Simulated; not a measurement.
Species: Am+. Configuration: [Rn] 5f7.5 7s0.5 (fractional occupations, a model configuration). All-electron calculation, Dirac Kohn-Sham, PBE, spin-unpolarised, spherical densities, finite nucleus; open shells are shared between the two j in proportion to 2j + 1; Fermi nuclear charge, rms radius 5.9048 fm. Program: a radial shooting solver on a logarithmic mesh with Libxc functionals.

Spin-orbit splittings of the eigenvalues, e(l+1/2) - e(l-1/2), with zeta = 2 splitting/(2l+1) and mean radii in bohr:

shell  occ.  splitting (eV)  zeta (eV)  <r> j=l-1/2  <r> j=l+1/2
2p        6            4494       2996      0.04333      0.05398
3p        6            1044      696.1       0.1314       0.1505
3d       10           208.0      83.22       0.1295       0.1351
4p        6           276.6      184.4       0.3015       0.3387
4d       10           50.35      20.14       0.3341       0.3451
4f       14           13.48      3.852       0.3313       0.3367
5p        6           67.95      45.30       0.6496       0.7294
5d       10           10.11      4.043       0.8098       0.8380
5f      7.5           1.113     0.3179        1.368        1.438
6p        6           10.34      6.892        1.569        1.838

Cost: the calculation behind this took 0.23 s (wall time) on one thread (processor not recorded).
